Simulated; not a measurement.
The gradient vanishes at this geometry of TiCl4.

```xyz
5

Ti     0.0000     0.0000     0.0021
Cl     2.2496     0.0000    -0.0006
Cl     0.0000     2.2496    -0.0006
Cl    -2.2496     0.0000    -0.0006
Cl     0.0000    -2.2496    -0.0006
```
Charge 0, spin multiplicity 1.

Q: Minimum or saddle, according to PBE/def2-TZVP, restricted?

A: First-order saddle, 116i cm⁻¹. Modes (cm⁻¹): 116i, 79, 161, 161, 201, 289, 352, 442, 442. The lowest imaginary mode moves mainly Cl2, Cl3, Cl4, Cl5. Stepping along it and relaxing lowers the energy by 52.9 kcal/mol: the bonds are kept, in a shape that is tetrahedral (that point against this one: Cl–Ti 2.18 against 2.25 Å; sorted bond angles differing by up to 70°), and the point group is then Td (minimum).
